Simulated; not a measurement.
Reaction (ligand exchange at a B–O bond): `COB(O)F` + NH₃ → `COB(N)F` + H₂O

Gas-phase electronic energies from the program, PBE0-D4/def2-TZVP geometries. CBS: MP2 limit from def2 TZ/QZ plus the TZ coupled-cluster correction, frozen cores. This one scheme is used for every species. Functionals use def2-TZVPP. One conformer a species, not always the lowest.

`COB(O)F`:

Cartesian coordinates in Å:
```
C 0.320 -1.321 0.088
O 0.650 -0.058 0.631
B 0.046 1.074 0.230
O -0.925 1.090 -0.724
F 0.433 2.216 0.807
H 1.213 -1.752 -0.370
H -0.470 -1.247 -0.661
H -0.009 -1.975 0.898
H -1.257 1.974 -0.898
```

NH₃:

Cartesian coordinates in Å:
```
N 0.280 -0.031 0.013
H -0.038 0.107 -0.938
H -0.206 -0.843 0.374
H -0.036 0.767 0.551
```

`COB(N)F`:

```xyz
10

C    -1.667    0.285   -0.039
O    -0.500   -0.506    0.045
B     0.728    0.074    0.000
N     1.890   -0.704    0.078
F     0.839    1.409   -0.120
H    -2.523   -0.384    0.056
H    -1.728    0.806   -0.998
H    -1.706    1.027    0.763
H     1.860   -1.703    0.168
H     2.809   -0.304    0.048
```

H₂O:

```xyz
3

O     0.352   -0.163    0.028
H    -0.493   -0.610   -0.050
H     0.141    0.773    0.022
```

```csv
species,ωB97X-V energy (Eh)
`COB(O)F`,-315.84988
NH₃,-56.56247
`COB(N)F`,-295.96851
H₂O,-76.43446
```

(1) Work out ΔE.

Largest T1 diagnostic among the species: 0.012.

Answers

(1) ΔE = (-295.96851) + (-76.43446) − (-315.84988) − (-56.56247) = 0.00938 Eh = +24.6 kJ/mol. CCSD(T)/CBS gives +22.8 kJ/mol.

In def2-TZVPP, CCSD(T) changes the Hartree–Fock value by −3.4 kJ/mol (the triples alone add +0.0 kJ/mol) and MP2 changes it by −4.9 kJ/mol.

Wall-clock times of runs on species here (3 to 10 atoms): PBE0-D4/def2-TZVPP single point (4 runs), 0.2 to 6 s each on 2 threads; PBE0-D4/def2-TZVP relaxation (4 runs), 0.8 to 52 s each on 2 threads, plus one NVIDIA H100 GPU for one of the runs. The processor was AMD EPYC 7R13 (where recorded). Some hosts and some GPUs were shared, so the times are rough. The program was a development build.
